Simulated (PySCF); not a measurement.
Isomers of CH3BO2. Gas-phase values, no solvent. One relaxed conformer stands for each flexible species; it need not be the lowest. Strings in code marks are SMILES.

The four lowest singlet excitations (Tamm–Dancoff). Level of theory: PySCF 2.14.0 with PBE-D3(BJ)/def2-TZVP // B3LYP-D3(BJ)/def2-TZVP. Excitations are Tamm–Dancoff values on a coarser integration grid. The basis has no diffuse functions, so Rydberg states are missing or too high.

```
state  energy (eV)  wavelength (nm)  oscillator strength
-----  -----------  ---------------  -------------------
S1            2.01              616                0.000
S2            4.73              262                0.012
S3            4.84              256                0.000
S4            5.27              235                0.024
```

### Question
Identify which member gives these states.
A. `COB=O`
B. `BC(=O)O`
C. `B=C(O)O`

### Answer
C, `B=C(O)O`
